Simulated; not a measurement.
Reactions of GeH6O4Si (`[OH][GeH2][O][SiH](O)O`).

Isolated molecules relaxed with PBE0-D4/def2-TZVP; ΔE leaves out vibrations. CBS: MP2 limit from def2 TZ/QZ plus the TZ coupled-cluster correction, frozen cores. This one scheme is used for every species. For Br, Ge outer-core shells are correlated without core-valence functions, which leaves a few kJ/mol of doubt a bond. Scalar relativity is left out up to krypton. One conformer a species, not always the lowest.

```json
{"reaction": "`[OH][GeH2][O][SiH](O)O` + `N[SiH](O)Cl` → `[OH][GeH2][NH][SiH](O)Cl` + `O[SiH](O)O`", "CCSD(T)/CBS(def2) (kcal/mol)": "6.6"}
{"reaction": "`[OH][GeH2][O][SiH](O)O` + GeH₄ → `O[SiH](O)[GeH3]` + `[OH][GeH2][OH]`", "CCSD(T)/CBS(def2) (kcal/mol)": "?"}
{"reaction": "`[OH][GeH2][O][SiH](O)O` + `O[SiH3]` → `[OH][GeH2][O][SiH3]` + `O[SiH](O)O`", "CCSD(T)/CBS(def2) (kcal/mol)": "?"}
{"reaction": "`[OH][GeH2][O][SiH](O)O` + `NCF` → `[OH][GeH2][NH]CF` + `O[SiH](O)O`", "CCSD(T)/CBS(def2) (kcal/mol)": "10.4"}
{"reaction": "`[OH][GeH2][O][SiH](O)O` + `C=C` → `C=C[SiH](O)O` + `[OH][GeH2][OH]`", "CCSD(T)/CBS(def2) (kcal/mol)": "33.2"}
{"reaction": "`[OH][GeH2][O][SiH](O)O` + `CN[Si](F)(F)F` → `O[SiH](O)N[Si](F)(F)F` + `C[O][GeH2][OH]`", "CCSD(T)/CBS(def2) (kcal/mol)": "?"}
{"reaction": "`[OH][GeH2][O][SiH](O)O` + `CBr` → `O[SiH](O)Br` + `C[O][GeH2][OH]`", "CCSD(T)/CBS(def2) (kcal/mol)": "19.6"}
{"reaction": "`[OH][GeH2][O][SiH](O)O` + `CN(C)C` → `CN(C)[SiH](O)O` + `C[O][GeH2][OH]`", "CCSD(T)/CBS(def2) (kcal/mol)": "28.2"}
{"reaction": "`[OH][GeH2][O][SiH](O)O` + `CN[SiH2]F` → `CN([SiH2]F)[SiH](O)O` + `[OH][GeH2][OH]`", "CCSD(T)/CBS(def2) (kcal/mol)": "17.5"}
{"reaction": "`[OH][GeH2][O][SiH](O)O` + `O[Si](O)(F)F` → `O[SiH](O)O[Si](O)(F)F` + `[OH][GeH2][OH]`", "CCSD(T)/CBS(def2) (kcal/mol)": "0.6"}
```

Question: Fill in the missing values. (Best estimate.)

Answer: the program gave: `[OH][GeH2][O][SiH](O)O` + GeH₄ → `O[SiH](O)[GeH3]` + `[OH][GeH2][OH]`: +35.2 kcal/mol; `[OH][GeH2][O][SiH](O)O` + `O[SiH3]` → `[OH][GeH2][O][SiH3]` + `O[SiH](O)O`: +1.6 kcal/mol; `[OH][GeH2][O][SiH](O)O` + `CN[Si](F)(F)F` → `O[SiH](O)N[Si](F)(F)F` + `C[O][GeH2][OH]`: +19.4 kcal/mol.

Largest T1 diagnostic: 0.012, for `O[SiH](O)[GeH3]`.

Wall-clock times of runs on species here (5 to 15 atoms): PBE0-D4/def2-TZVP relaxation (24 runs), 2.5 to 61 s each on 2 to 4 threads, plus one NVIDIA H100 GPU for 6 of the runs; PBE0-D4/def2-TZVP vibrational analysis (18 runs), 12 s to 4.2 min each on 2 to 4 threads, plus one NVIDIA H100 GPU for one of the runs. They ran on various AMD EPYC, Arm Neoverse and Intel Xeon processors (where recorded). Some hosts and some GPUs were shared with other jobs. The program was a development build.
